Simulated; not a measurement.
Ideal-gas functions of CH$_{4}$AlFSe, SMILES `C[Se][AlH][F]` at 400 K and 1 bar, from a frequency run at PBE0-D4/def2-TZVP.

Molar mass 140.98 g/mol, point group Cs (symmetry number 1), electronic degeneracy 1, moments of inertia 58.174, 279.749, 334.714 u Å². Harmonic wavenumbers (cm⁻¹, unscaled): 75, 112, 120, 198, 410, 461, 600, 648, 847, 924, 929, 1313, 1463, 1472, 1959, 3077, 3174, 3188.

Use S(trans) = R[1.5 ln M + 2.5 ln T − 1.1517]; rotational temperatures θ = 24.2544 K / I; S(rot) = R[ln(√π/σ · √(T³/θAθBθC)) + 1.5]; for each mode x = 1.438777 ν̃/T, S = R[x/(eˣ − 1) − ln(1 − e⁻ˣ)] and H = RT x/(eˣ − 1); 1 cm⁻¹ = 0.0119627 kJ/mol; R = 8.31446 J/(mol·K).

Question: By hand: the entropy, in J/(mol·K).

Answer: Translation 176.7. Rotation: θ = 0.4169, 0.0867, 0.0725 K, giving 116.7. Vibration, mode by mode: 19.23, 15.93, 15.36, 11.31, 5.80, 5.00, 3.36, 2.94, 1.67, 1.34, 1.32, 0.43, 0.27, 0.26, 0.06, 0.00, 0.00, 0.00, in all 84.3. Electronic 0.0. Sum 377.7 J/(mol·K).

Question: By hand: H − E and G − E in kJ/mol, counted from the electronic energy.

Answer: Zero-point energy ½ × 20970 × 0.0119627 = 125.4; thermal vibration 16.7; translation, rotation and pV give 4 RT = 13.3. H − E = 155.4 kJ/mol, and G − E = 155.4 − 400 × 377.7/1000 = 4.3 kJ/mol.

Vibration gives 22 % of the entropy, 50.5 J/(mol·K) of it from the modes under 150 cm⁻¹: soft modes count most, and the harmonic formula is weakest for them. The sum counts one conformer and one mirror image; others add a mixing term.

Wall times of runs on this molecule (8 atoms): PBE0-D4/def2-TZVP relaxation, 15 s; PBE0-D4/def2-TZVP vibrational analysis, 75 s. They ran on 4 threads (processor not recorded). The program was a development build.
